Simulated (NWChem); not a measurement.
AlNH₆O; SMILES of its parts N.[OH][AlH2]

```xyz
9

Al    -0.5809     0.2616    -0.0012
H     -1.4013     0.1641     1.3902
H     -1.4039     0.1597    -1.3907
O      0.9374     1.1467    -0.0041
H      0.9616     2.1151     0.0049
N      0.3888    -1.5591    -0.0009
H      0.9995    -1.6257    -0.8282
H     -0.2340    -2.3786    -0.0023
H      0.9980    -1.6272     0.8272
```
Atoms are numbered in this order, from 1.

This is a stationary point of PBE-D3(BJ)/def2-SVP (NWChem), point group Cs. 

**Question.** Is it a minimum? If not, what does it relax to?

**Answer.** No. It has an imaginary frequency of 99i cm⁻¹. Following that mode (on a finer grid) lowers the energy by 0.7 kcal/mol and ends, with real frequencies alone, at point group Cs:
```xyz
9

Al    -0.7041     0.2886    -0.0595
H     -1.6966     0.1637     1.2093
H     -1.3332     0.3330    -1.5470
O      0.8490     1.0920     0.1946
H      0.9392     2.0539     0.2655
N      0.3058    -1.5114    -0.0368
H      0.2839    -2.0457    -0.9153
H      0.0663    -2.1471     0.7354
H      1.2688    -1.1648     0.1114
```
